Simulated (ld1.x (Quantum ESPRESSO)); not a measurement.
# astatine (At): one change to an ultrasoft potential, before and after

- Element: At (Z = 85)
- Generator: ld1.x (Quantum ESPRESSO) 7.5
- Type: ultrasoft
- Functional: PBE
- Relativity: scalar-relativistic
- Frozen core: [Xe] 4f14 5d10
- Valence charge: 7
- Reference configuration: 6s2 6p5
- Partial waves: 6s (bound): rcut 1.40, rcutus 1.90 bohr; 6s channel at 2.8 Ry: rcut 1.40, rcutus 1.90 bohr; 6p (bound): rcut 1.75, rcutus 2.20 bohr; 6p channel at 0.1 Ry: rcut 1.75, rcutus 2.20 bohr
- Local potential: all-electron potential smoothed inside 1.55 bohr (lloc = -1)
- Core correction: none
- Augmentation charge: built from norm-conserving waves at rcut, not smoothed further

Change: wave 6s channel at 2.8 Ry: rcut 1.40, rcutus 1.90 bohr becomes 6s channel at -1.13 Ry: rcut 1.40, rcutus 1.90 bohr.

Cutoffs: the cutoffs (Ry, on a coarse ladder) from which the occupation-weighted sum of valence levels, in a spherical-Bessel basis at the reference potential, stays within 10 and 1 mRy of its value at 400 Ry; they do not see the model core or the augmentation charge, which bear on the density cutoff. Errors are all-electron minus pseudo energies relative to the spin-unpolarised reference configuration.

Predict the effect on cutoff, ghosts and configuration errors.

The potential gets neither clearly harder nor softer (10 Ry and 21 Ry → 10 Ry and 21 Ry); both files keep a bound ghost (d, s); the errors of the 7 common tests hardly move; the range in which the s phases agree narrows (upper end at the end of the scan → 3.5).

```csv
quantity,base,changed
"cutoff, loose",10 Ry,10 Ry
"cutoff, tight",21 Ry,21 Ry
bound ghosts,"s, d","s, d"
"error for 6s2 6p4, meV [ΔE 10.48 eV]",-8.8,-8.9
"error for 6s2 6p3, meV [ΔE 29.19 eV]",-36,-36
"error for 6s2 6p2, meV [ΔE 56.81 eV]",-87,-87
"error for 6s1 6p6, meV [ΔE 12.87 eV]",+31,+33
"error for 6s2 6p1, meV [ΔE 93.93 eV]",-139,-140
"error for 6s1 6p5, meV [ΔE 24.02 eV]",+9.8,+11
"error for 6s2 6p5.3, meV [ΔE -1.68 eV]",+0.6,+0.6
s: phases at 2.40 bohr within 0.05 rad from the reference energy up to (Ry; the scan ends near 5),to the end of the scan,3.5
p: phases at 2.40 bohr within 0.05 rad from the reference energy up to (Ry; the scan ends near 5),to the end of the scan,to the end of the scan
lowest overlap eigenvalue by channel,"s 0.42, p 0.36","s 0.34, p 0.36"
```

 A true bound ghost makes a file unfit for plane-wave use even where its test errors are small: the radial tests pick states by their node count and pass the ghost by.

Timing: two timed runs behind this took 1.4 s of wall time each, on one thread (processor not recorded).
